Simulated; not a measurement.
Species: Sn4+. Configuration: [Kr] 4d9 5s1 (not the ground configuration). Calculated with a radial shooting solver on a logarithmic mesh with Libxc functionals: scalar-relativistic Kohn-Sham, LDA (Slater exchange, Perdew-Wang correlation), spin-polarised, spherical densities, finite nucleus; open shells are filled with parallel spins first (spin-orbit coupling, left out, can overturn this in heavy ions); Fermi nuclear charge, rms radius 4.6519 fm.

Local quantities along the radius. ELF = 1/(1 + alpha^2) is the electron localisation function; alpha = (tau - tau_W)/tau_unif compares the Pauli kinetic energy density with that of the uniform gas (summed over spins). tau is taken from the large components.

```
   r/bohr * ELF (the largest magnitude, 0.999, reaches the edge; | marks zero)
 0.002036 |                                                      *
 0.002352 |                                                      *
 0.002694 |                                                      *
 0.003112 |                                                      *
 0.003565 |                                                      *
 0.004117 |                                                      *
 0.004717 |                                                      *
 0.005447 |                                                      *
 0.006291 |                                                      *
 0.007208 |                                                      *
 0.008324 |                                                      *
 0.009537 |                                                      *
  0.01101 |                                                      *
  0.01272 |                                                     *
  0.01457 |                                                     *
  0.01683 |                                                    *
  0.01928 |                                                   *
  0.02227 |                                               *
  0.02572 |                                         *
  0.02946 |                                 *
  0.03403 |                       *
  0.03898 |                  *
  0.04502 |                *
  0.05158 |                   *
  0.05957 |                          *
  0.06879 |                                  *
  0.07882 |                                       *
  0.09102 |                                         *
   0.1043 |                                       *
   0.1204 |                                 *
   0.1391 |                       *
   0.1594 |                 *
    0.184 |                  *
   0.2108 |                         *
   0.2435 |                                   *
    0.279 |                                        *
   0.3222 |                                         *
   0.3721 |                                    *
   0.4263 |                       *
   0.4923 |           *
    0.564 |           *
   0.6514 |                        *
   0.7523 |                                     *
   0.8619 |                                         *
   0.9954 |                                        *
     1.14 |                                   *
    1.317 |                          *
    1.521 |                  *
    1.743 |             *
    2.012 |            *
    2.306 |             *
    2.663 |                *
    3.051 |                  *
    3.523 |                *
    4.069 |            *
    4.662 |      *
    5.384 | *
```

On this mesh the ELF has minima near r = 0.045, 0.16, 0.49, 2.0 bohr, which separate the shells, and maxima near 0.091 (0.76), 0.32 (0.76), 0.86 (0.77), 3.1 (0.34).

Time and hardware: the run behind this took 0.26 s (wall time) on one thread (processor not recorded).
